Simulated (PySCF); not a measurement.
**How the electrostatic solvation energy scales with the dielectric constant**

System: H2BrIn (SMILES [Br][InH2]), singlet, at a GFN2-xTB geometry (such geometries of metal compounds can be far from the true shape) (core potentials on In). Level: PySCF with HF/def2-SVP. Sums are taken with unrounded values, so a last digit can differ.

IEF-PCM at a fixed geometry gives E(solvent) - E(gas) = -7.12 kcal/mol in water (ε = 78.3553). Other solvents: dimethylsulfoxide (ε = 46.826), 2-propanol (ε = 19.264), tetrahydrofuran (ε = 7.4257).

**Question.** Estimate the other solvents by scaling with f(ε) = (ε - 1)/(2ε + 1) (Onsager, for a dipole).

**Answer.** f = 0.4905 for water; each estimate is -7.12 × f(ε)/0.4905.
| solvent | f(ε) | estimate (kcal/mol) | IEF-PCM run (kcal/mol) |
|---|---|---|---|
| dimethylsulfoxide | 0.4842 | -7.03 | -7.02 |
| 2-propanol | 0.4621 | -6.71 | -6.67 |
| tetrahydrofuran | 0.4054 | -5.89 | -5.79 |
The scaling leaves out higher multipoles, the cavity's shape and the solute's polarisation. Cavity and dispersion terms are in neither column.
